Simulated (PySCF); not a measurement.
Gas-phase reaction: 4 CH₃GeH₃ + 2 C₄H₆ (cyclic) ⇌ 4 GeH₃ + 3 C₄H₈ (cyclic)

Method: PySCF energies (xtb for GFN2) plus ideal-gas RRHO corrections (1 bar). † marks an energy on the PBE0/def2-TZVP geometry and frequencies; other levels use their own. MP2 freezes the core. Open shells (unrestricted): GeH₃ (multiplicity 2); the rest are closed-shell singlets. GFN2 has no spin-polarisation term. Ge: all electrons, no relativistic terms. GeH₃: computed as isolated molecules; such fragments, hydroxides, amides, oligomers or adducts are transient or little studied in the gas. MP2 isn't extrapolated to the basis-set limit; its ΔH°(298 K) is 430.1 kJ in def2-SVP and 507.5 kJ in def2-TZVPP. The harmonic model lacks anharmonicity and excited electronic states, which grow with temperature; levels with a mode under 35 cm⁻¹ are left out. Internal rotation in CH₃GeH₃ is treated as a harmonic vibration of one conformer, which makes the entropy rough.

ΔH° and ΔS° at 298 K: BLYP/def2-TZVP† 488 kJ, 107 J/K; GFN2-xTB 293 kJ, 122 J/K; MP2/def2-TZVPP† 507 kJ, 107 J/K; PBE/def2-TZVP† 466 kJ, 107 J/K; PBE0/def2-TZVP 448 kJ, 107 J/K.

Q: With the heat capacities included, give log10 K (1 bar) at 500, 800, 1200, 1400, 2000 K from BLYP/def2-TZVP†, GFN2-xTB, MP2/def2-TZVPP†, PBE/def2-TZVP†, PBE0/def2-TZVP.

A: 
```csv
T (K),BLYP/def2-TZVP†,GFN2-xTB,MP2/def2-TZVPP†,PBE/def2-TZVP†,PBE0/def2-TZVP
500,-45.5,-24.5,-47.6,-43.3,-41.4
800,-26.8,-13.4,-28.1,-25.4,-24.3
1200,-16.6,-7.5,-17.5,-15.7,-14.9
1400,-13.8,-5.8,-14.5,-13.0,-12.3
2000,-8.7,-2.8,-9.2,-8.1,-7.7
```
